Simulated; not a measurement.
Program: an electronic-structure code. Geometries: PBE0-D4/def2-TZVP. ΔE: electronic, gas phase. CCSD(T)/CBS is the MP2 limit (def2-TZVPP, def2-QZVPP) plus CCSD(T) − MP2 in def2-TZVPP, frozen cores. Functionals use def2-TZVPP. Scalar relativity is left out up to krypton. Each species was taken in one conformer, which may not be the lowest.

Reaction (substitution at a C–C bond): `C[CH2][ZnH]` + `N[SiH](S)Cl` → `CN[SiH](S)Cl` + `[CH3][ZnH]`

(1) Is it downhill or uphill in electronic energy at CCSD(T)/CBS, and by how much? (Estimate.)

(2) What do these levels give: r2SCAN-D4, B2PLYP, r2SCAN, MP2/def2-TZVPP, MP2/def2-QZVPP, HF/CBS(def2)? (Best estimate.)

Largest T1 diagnostic among the species: 0.014.

Results:

(1) Computed: Uphill: ΔE = +16.7 kJ/mol.

(2) The program gave: r2SCAN-D4 16.0, B2PLYP 16.2, r2SCAN 16.9, MP2/def2-TZVPP 16.8, MP2/def2-QZVPP 17.3, HF/CBS(def2) 14.7 kJ/mol.

The D4 term adds −3.6 kJ/mol with B3LYP and −2.3 kJ/mol with PBE0; it sums over pairs of atoms, weighted by their polarisabilities, and B3LYP, whose exchange is more repulsive, gets the larger term.

B3LYP here is the variant with VWN-RPA as its local correlation; programs differ in this.

Wall-clock times of runs on species here (6 to 11 atoms): PBE0-D4/def2-TZVPP single point (4 runs), 1 to 4.2 s each; CCSD(T)/def2-TZVPP single point (2 runs), 84 s to 3.5 min each. They ran on 2 to 4 threads of Arm Neoverse V1 or Arm Neoverse V2. The hosts were shared with other jobs. The program was a development build.
